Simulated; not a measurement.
The numbers below are computed, except where a source is named.
All-electron atom: Eu in [Xe] 4f7 6s2. Code: a radial shooting solver on a logarithmic mesh with Libxc functionals. Model: scalar-relativistic Kohn-Sham, RPBE, spin-polarised, spherical densities, point nucleus; open shells are filled with parallel spins first (spin-orbit coupling, left out, can overturn this in heavy ions).

Radial electron density D(r) = 4 pi r^2 rho(r):

```
   r/bohr * D(r) (the largest magnitude, 111, reaches the edge; | marks zero)
 0.001729 |    *
 0.002029 |     *
 0.002362 |      *
 0.002772 |        *
 0.003227 |           *
 0.003787 |             *
 0.004409 |                *
 0.005173 |                    *
 0.006023 |                        *
 0.007011 |                            *
 0.008228 |                                *
 0.009579 |                                   *
  0.01124 |                                      *
  0.01309 |                                        *
  0.01536 |                                         *
  0.01788 |                                        *
  0.02098 |                                       *
  0.02442 |                                     *
  0.02866 |                                    *
  0.03337 |                                    *
  0.03916 |                                       *
  0.04558 |                                            *
  0.05307 |                                                 *
  0.06227 |                                                     *
   0.0725 |                                                      *
  0.08508 |                                                   *
  0.09904 |                                             *
   0.1162 |                                         *
   0.1353 |                                         *
   0.1588 |                                            *
   0.1848 |                                               *
   0.2169 |                                              *
   0.2525 |                                      *
    0.294 |                           *
    0.345 |                    *
   0.4016 |                   *
   0.4713 |                      *
   0.5487 |                       *
   0.6439 |                   *
   0.7496 |              *
   0.8797 |         *
    1.024 |      *
    1.202 |     *
    1.399 |    *
    1.642 |   *
    1.911 | *
    2.225 |*
    2.611 |*
     3.04 *
    3.567 *
    4.153 *
    4.873 *
    5.673 *
    6.658 *
    7.751 *
    9.096 *
    10.59 *
    12.43 *
    14.47 *
```

D(r) has 4 maxima, at r = 0.0155, 0.0691, 0.192, 0.531 bohr, and minima at 0.0296, 0.127, 0.380 bohr, inside which lie 1.94, 11.19, 29.25 electrons.

The run behind this took 0.32 s on one thread (processor not recorded).
